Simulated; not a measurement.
Results of a calculation; reference values are marked as such.
All-electron atom: Db3+ in [Rn] 5f14 6d2 (the NIST ground configuration). Level of theory: Dirac Kohn-Sham, LDA (Slater exchange, Perdew-Wang correlation), spin-unpolarised, spherical densities, point nucleus; open shells are shared between the two j in proportion to 2j + 1 (a radial shooting solver on a logarithmic mesh with Libxc functionals).

Normalised radial functions P(r) = r R(r) (large component), r in bohr:

```
   r/bohr * 5f7/2 (the largest magnitude, 1.14, reaches the edge; | marks zero)
0.0006548                             *
  0.00105                             *
 0.001683                             *
 0.002698                             *
 0.004326                             *
 0.006935                             *
  0.01103                             *
  0.01768                             *
  0.02835                             *
  0.04545                             |*
  0.07286                             |   *
   0.1168                             |         *
   0.1873                             |              *
   0.2978                             |     *
   0.4775            *                |
   0.7655  *                          |
    1.227            *                |
    1.968                       *     |
    3.154                            *|
    5.057                             *
    8.043                             *
```

5f7/2: eigenvalue -48.838 eV, 1 radial node at r = 0.341 bohr, <r> = 0.912 bohr, 90 % of the charge inside 1.42 bohr.

The run behind this needed 0.22 s of wall time on one thread (processor not recorded).
